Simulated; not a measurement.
Reactions of `F[CH2][ZnH]`.

Calculated with an electronic-structure code (gas phase, PBE0-D4/def2-TZVP geometries, no zero-point term in ΔE). CBS: MP2 limit from def2 TZ/QZ plus the TZ coupled-cluster correction, frozen cores. This one scheme is used for every species, atoms too. Functionals use def2-TZVPP. Open shells (•) are unrestricted, without spin–orbit coupling. Spin–orbit coupling would lower the free atoms: a little for C, F. Elements past krypton have def2 core potentials. Bonds to Ga, Sn, Zn are less sure, by a few kJ/mol each and by 10 to 20 or more in all where they break to atoms, as the def2 sets lack core-valence functions. Scalar relativity is left out up to krypton. One conformer a species, not always the lowest.

| reaction | CCSD(T)/CBS(def2) (kcal/mol) |
| --- | --- |
| `F[CH2][ZnH]` + `CCB(O)O` → `C[CH2][ZnH]` + `OB(O)CF` | 3.2 |
| `F[CH2][ZnH]` + `[CH3][GaH][Cl]` → `[CH3][Zn][CH2]F` + `[Cl][GaH2]` | 2.7 |
| `F[CH2][ZnH]` → C• + F• + 3 H• + Zn (atom) | 404.9 |
| `F[CH2][ZnH]` + `C[SiH2]N` → `C[SiH2][NH][ZnH]` + fluoromethane | -19.5 |
| `F[CH2][ZnH]` + `CC[CH2][SnH3]` → `CC[CH2][ZnH]` + `F[CH2][SnH3]` | ? |
| `F[CH2][ZnH]` + `NCBF` → `[NH2][Zn][CH2]F` + `CBF` | -28.0 |
| `F[CH2][ZnH]` + `COBS` → `CO[BH][ZnH]` + `FCS` | ? |
| `F[CH2][ZnH]` + `O[SiH2][AlH2]` → `[ZnH2]` + `O[SiH]([AlH2])CF` | -2.5 |
| `F[CH2][ZnH]` → `[CH2]` (triplet) + `[F][ZnH]` | ? |
| `F[CH2][ZnH]` + `[SH][GaH2]` → `[ZnH][S][GaH2]` + fluoromethane | -36.0 |

Q: Fill in the missing values. (Estimate.)

A: The calculation gave: `F[CH2][ZnH]` + `CC[CH2][SnH3]` → `CC[CH2][ZnH]` + `F[CH2][SnH3]`: +1.8 kcal/mol; `F[CH2][ZnH]` + `COBS` → `CO[BH][ZnH]` + `FCS`: +25.9 kcal/mol; `F[CH2][ZnH]` → `[CH2]` (triplet) + `[F][ZnH]`: +60.3 kcal/mol.

Largest T1 diagnostic: 0.018, for `[F][ZnH]`.

Wall-clock times of runs on species here (3 to 14 atoms): PBE0-D4/def2-TZVPP single point (26 runs), 0.5 to 5.5 s each; PBE0-D4/def2-TZVP relaxation (26 runs), 2.4 s to 2.4 min each; CCSD(T)/def2-TZVPP single point (16 runs), 1 s to 6 min each; PBE0-D4/def2-TZVP vibrational analysis (22 runs), 1.9 s to 4.5 min each. They ran on 2 to 4 threads of various AMD EPYC, Arm Neoverse and Intel Xeon processors (where recorded). Some hosts were shared with other jobs. The program was a development build.
